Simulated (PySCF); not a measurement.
H3O4P, charge +1, doublet, geometry from GFN2-xTB (a state made from the parent by changing its charge; the spin is typed, not shown lowest).

The PySCF input:
```python
from pyscf import gto, scf, mp

mol = gto.M(
    atom='''
O     0.558146   -0.027006    1.431865
P     0.036295   -0.004403   -0.027892
O     1.187853   -0.009969   -1.022943
O    -0.888422   -1.232507   -0.228870
O    -0.819452    1.277946   -0.219751
H     1.071066    0.707163    1.787898
H    -0.583272   -2.124719   -0.030598
H    -1.337212    1.415876   -1.021331
''',
    basis='6-31g**',
    charge=1,
    spin=1,
    verbose=4,
)

mf = scf.UHF(mol)
mf.kernel()

pt = mp.MP2(mf, frozen=9)
pt.kernel()
print('E(MP2) = %.10f' % pt.e_tot)
```

Problem. Give the SCF-reference Mulliken (on the basis functions themselves) charges in atom order at the level MP2/6-31G** (PySCF).

Solution. O1 -0.63, P2 1.79, O3 -0.24, O4 -0.63, O5 -0.63, H6 0.44, H7 0.44, H8 0.45

Problem. Estimate the total energy that MP2/6-31G** returns for this input.

Solution. -642.4728 Eh

These values belong to the state on which the SCF converged, which isn't shown to be the lowest.
